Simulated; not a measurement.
Consider the formal exchange of groups at a C–I bond: `ICI` + `BC` → `BCCI` + HI.

Gas-phase electronic energies from the program, PBE0-D4/def2-TZVP geometries. CCSD(T)/CBS is the MP2 limit (def2-TZVPP, def2-QZVPP) plus CCSD(T) − MP2 in def2-TZVPP, frozen cores. This one scheme is used for every species. DFT in def2-TZVPP. Elements past krypton have def2 core potentials. For I outer-core shells are correlated without core-valence functions, which leaves a few kJ/mol of doubt a bond. Each species was taken in one conformer, which may not be the lowest.

| level | ΔE (kJ/mol) |
| --- | --- |
| r2SCAN | -18.7 |
| CCSD/def2-TZVPP | -23.2 |
| CCSD(T)/def2-TZVPP | -21.0 |
| MP2/def2-QZVPP | -10.6 |

Problem. What does CCSD(T)/CBS give? (Best estimate.)

Solution. Computed: -14.5 kJ/mol. The listed levels differ from it by -4.2, -8.7, -6.5, 3.9 kJ/mol.

Largest T1 diagnostic among the species: 0.009.

In def2-TZVPP, CCSD(T) changes the Hartree–Fock value by +6.1 kJ/mol (the triples alone add +2.2 kJ/mol) and MP2 changes it by +12.5 kJ/mol. From PBE to PBE0 (25 % exact exchange), in def2-TZVPP and without D4, ΔE moves by −4.9 kJ/mol.

CCSD(T)/CBS has its own doubt, a few kJ/mol and more with outer-core shells, so smaller differences from it don't rank the levels.

Wall-clock times of runs on species here (2 to 10 atoms): PBE0-D4/def2-TZVPP single point (4 runs), 0.35 to 2.4 s each on 2 to 4 threads; PBE0-D4/def2-TZVP vibrational analysis (3 runs), 3.6 to 44 s each on 2 threads. The processor was Arm Neoverse V1 (where recorded). Some hosts were shared, so the times are rough. The program was a development build.
